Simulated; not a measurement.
`C[O][In]([OH])[F]` + CH₄ → `C[O][In]([CH3])[F]` + H₂O  (formal exchange of groups at the In–O bond)

Isolated molecules relaxed with PBE0-D4/def2-TZVP; ΔE leaves out vibrations. CCSD(T)/CBS adds triple-zeta CCSD(T) − MP2 to the extrapolated MP2 energy (def2 sets, frozen cores). This one scheme is used for every species. DFT in def2-TZVPP. def2 core potentials past Kr. For In outer-core shells are correlated without core-valence functions, which leaves a few kJ/mol of doubt a bond. Each species was taken in one conformer, which may not be the lowest.

```tsv
species	CAM-B3LYP-D4 energy (Eh)
`C[O][In]([OH])[F]`	-481.00432
CH₄	-40.50551
`C[O][In]([CH3])[F]`	-445.06272
H₂O	-76.43873
```

Task: Work out ΔE.

Result: ΔE = (-445.06272) + (-76.43873) − (-481.00432) − (-40.50551) = 0.00838 Eh = +22.0 kJ/mol. CCSD(T)/CBS gives +16.8 kJ/mol.

Largest T1 diagnostic among the species: 0.017.

From PBE to PBE0 (25 % exact exchange), in def2-TZVPP and without D4, ΔE moves by −4.6 kJ/mol. In def2-TZVPP, CCSD(T) changes the Hartree–Fock value by −12.4 kJ/mol (the triples alone add +0.6 kJ/mol) and MP2 changes it by −14.1 kJ/mol.

Wall-clock times of runs on species here (3 to 11 atoms): PBE0-D4/def2-TZVPP single point (4 runs), 0.2 to 3.1 s each; CCSD(T)/def2-TZVPP single point (4 runs), 0.3 s to 5.6 min each. They ran on 2 to 4 threads of Arm Neoverse V1 or Arm Neoverse V2 (where recorded). Some hosts were shared, and the program was a development build.
